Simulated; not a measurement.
The numbers below are computed, except where a source is named.
Species: Hf II. Configuration: [Xe] 4f14 5d1 6s2 (the NIST ground configuration). Code: a radial shooting solver on a logarithmic mesh with Libxc functionals. Model: scalar-relativistic Kohn-Sham, PBE, spin-polarised, spherical densities, point nucleus; open shells are filled with parallel spins first (spin-orbit coupling, left out, can overturn this in heavy ions).

Local quantities along the radius. ELF = 1/(1 + alpha^2) is the electron localisation function; alpha = (tau - tau_W)/tau_unif compares the Pauli kinetic energy density with that of the uniform gas (summed over spins); -r V(r) is the screened charge that the Kohn-Sham potential of spin up presents (atomic units); s = |grad rho|/(2 (3 pi^2)^(1/3) rho^(4/3)) is the reduced gradient. tau is taken from the large components.

r (bohr),ELF,alpha,-r V(r),s
0.000815,0.999,0.02278,71.70,0.9854
0.0009488,0.999,0.02317,71.64,0.9053
0.001113,0.999,0.02377,71.56,0.8335
0.001296,0.999,0.02455,71.48,0.7757
0.001521,0.999,0.02563,71.38,0.7246
0.001771,0.999,0.02698,71.26,0.6843
0.002078,0.999,0.02883,71.12,0.6496
0.002419,0.999,0.03110,70.97,0.6234
0.002839,0.999,0.03421,70.78,0.6024
0.003305,0.999,0.03809,70.58,0.5882
0.003879,0.998,0.04350,70.32,0.5792
0.004515,0.997,0.05043,70.04,0.5760
0.005299,0.996,0.06044,69.70,0.5784
0.006169,0.995,0.07379,69.33,0.5862
0.007239,0.991,0.09404,68.88,0.6004
0.008427,0.985,0.1225,68.39,0.6195
0.00989,0.972,0.1682,67.80,0.6453
0.01151,0.947,0.2361,67.16,0.6736
0.01351,0.891,0.3497,66.39,0.7035
0.01573,0.788,0.5194,65.57,0.7238
0.01846,0.620,0.7836,64.59,0.7207
0.02149,0.454,1.097,63.54,0.6744
0.02522,0.347,1.371,62.30,0.5684
0.02936,0.336,1.407,60.99,0.4368
0.03445,0.415,1.187,59.48,0.3246
0.0401,0.550,0.9047,57.90,0.2810
0.04706,0.680,0.6866,56.06,0.2980
0.05479,0.739,0.5936,54.14,0.3515
0.0643,0.722,0.6210,51.94,0.4231
0.07485,0.615,0.7907,49.67,0.4782
0.08784,0.441,1.126,47.09,0.4730
0.1023,0.345,1.378,44.50,0.3725
0.12,0.400,1.224,41.65,0.2439
0.1397,0.564,0.8792,38.85,0.2144
0.1639,0.702,0.6510,35.79,0.2834
0.1908,0.720,0.6231,32.80,0.3981
0.224,0.580,0.8512,29.60,0.5183
0.2607,0.336,1.405,26.53,0.5170
0.306,0.266,1.663,23.32,0.2981
0.3562,0.442,1.123,20.42,0.1580
0.418,0.657,0.7230,17.41,0.2086
0.4866,0.713,0.6351,14.72,0.3247
0.5711,0.650,0.7338,12.16,0.4559
0.6648,0.507,0.9860,10.07,0.5544
0.7801,0.372,1.300,8.225,0.5779
0.9082,0.361,1.331,6.796,0.5332
1.066,0.461,1.082,5.590,0.5291
1.241,0.550,0.9053,4.657,0.6181
1.456,0.533,0.9363,3.852,0.7861
1.695,0.396,1.235,3.237,0.9672
1.989,0.230,1.827,2.730,1.073
2.316,0.182,2.119,2.380,1.015
2.718,0.280,1.603,2.144,0.9531
3.164,0.503,0.9949,1.976,1.099
3.713,0.688,0.6733,1.792,1.511
4.322,0.728,0.6107,1.621,2.192
5.072,0.639,0.7512,1.513,3.432
5.905,0.411,1.198,1.434,5.670
6.929,0.131,2.580,1.313,10.62
8.067,0.020,7.014,1.191,21.37
9.466,0.001,27.33,1.096,50.56

On this mesh the ELF has minima near r = 0.029, 0.10, 0.31, 0.91, 2.3 bohr, which separate the shells, and maxima near 0.055 (0.74), 0.19 (0.72), 0.49 (0.71), 1.2 (0.55), 4.3 (0.73).

Time and hardware: the calculation behind this needed 0.5 s of wall time on one thread (processor not recorded).
